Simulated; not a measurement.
Gas-phase electronic energies from the program, PBE0-D4/def2-TZVP geometries. CBS: MP2 limit from def2 TZ/QZ plus the TZ coupled-cluster correction, frozen cores. DFT in def2-TZVPP. Open shells (•) are unrestricted, without spin–orbit coupling. Each species was taken in one conformer, which may not be the lowest.

Reaction (homolysis of the O–Si bond): `CO[SiH](F)S` → `C[O]`• + `F[SiH]S`•

CCSD(T)/CBS gives +523.2 kJ/mol.

**Question.** Another level gave +511.3 kJ/mol. Which?
A. ωB97M-V/def2-TZVPP
B. RPA@PBE/def2-TZVPP
C. CAM-B3LYP/def2-TZVPP
D. r2SCANh/def2-TZVPP

**Answer.** A. ωB97M-V 511.3, CAM-B3LYP 489.3, RPA@PBE/def2-TZVPP 484.8, r2SCANh 473.8 kJ/mol.

Largest T1 diagnostic among the species: 0.019.

At CCSD(T), def2-SVP lies −38.1 kJ/mol from the extrapolated value and def2-TZVPP −14.2 kJ/mol: correlation converges slowly with the basis, and small sets miss more of it in the bonded molecule than in its fragments. From BLYP to BHLYP (50 % exact exchange), in def2-TZVPP and without D4, ΔE moves by +25.0 kJ/mol. In def2-TZVPP, CCSD(T) changes the Hartree–Fock value by +122.4 kJ/mol (the triples alone add +8.0 kJ/mol) and MP2 changes it by +158.8 kJ/mol; breaking electron pairs costs correlation energy, which Hartree–Fock lacks.

CCSD(T)/CBS has its own doubt, a few kJ/mol and more with outer-core shells, so smaller differences from it don't rank the levels.

Wall-clock times of runs on species here (5 to 10 atoms): CCSD(T)/def2-SVP single point (3 runs), 1.2 to 4.1 s each; B97M-V/def2-TZVPP single point (3 runs), 8 to 9.5 s each; PBE0-D4/def2-TZVP relaxation (3 runs), 20 to 60 s each; PBE0-D4/def2-TZVP vibrational analysis (3 runs), 23 s to 2.4 min each. They ran on 2 to 4 threads of Intel Xeon at 2.8 GHz (where recorded). Some hosts were shared with other jobs. The program was a development build.
